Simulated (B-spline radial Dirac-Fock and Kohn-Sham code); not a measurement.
How the levels of americium move as electrons are removed

These are calculated numbers from a radial atomic solver; the model is multi-electron Dirac-Fock with separately optimised hole states, Breit and Lamb-shift corrections added in first order. Each ion is free and in its tabulated ground configuration. Electron correlation is not included.

Reference: Am, [Rn] 5f7 7s2, with 2s 23816.3 eV, 4p3/2 1174.5 eV, 4d3/2 891.2 eV, 5p3/2 236.0 eV, 6p1/2 35.03 eV, Kα1 (K-L3) 106460.0 eV, Kβ1 (K-M3) 120261.0 eV, Lα1 (L3-M5) 14615.3 eV. Shifts from it, in eV (a dash: the subshell is empty, belongs to an open shell averaged over j, or its hole state is left out as unreliable):

| ion | configuration | 2s | 4p3/2 | 4d3/2 | 5p3/2 | 6p1/2 | Kα1 | Kβ1 | Lα1 |
| --- | --- | --- | --- | --- | --- | --- | --- | --- | --- |
| Am⁺ | [Rn] 5f7 7s1 | +6.8 | +6.8 | +6.8 | +6.8 | +6.7 | +0.01 | +0.03 | +0.02 |
| Am²⁺ | [Rn] 5f7 | ? | ? | ? | ? | ? | ? | ? | ? |
| Am³⁺ | [Rn] 5f6 | +30.9 | +31.1 | +31.1 | +30.6 | +27.6 | -0.31 | -0.60 | -0.26 |
| Am⁴⁺ | [Rn] 5f5 | +49.0 | +49.5 | +49.4 | +48.2 | +41.9 | -0.74 | -1.41 | -0.59 |
| Am⁵⁺ | [Rn] 5f4 | +68.7 | +69.3 | +69.2 | +67.1 | +57.1 | -1.23 | -2.31 | -0.96 |

**Question.** Give the missing shifts for Am²⁺.

**Answer.** 2s +14.6, 4p3/2 +14.5, 4d3/2 +14.5, 5p3/2 +14.5, 6p1/2 +14.3, Kα1 +0.07, Kβ1 +0.11, Lα1 +0.04 (eV).

Over this range L1 (2s) moves by +68.7 eV and Kα1 by -1.2 eV: a line is a difference of two levels that shift in the same direction.
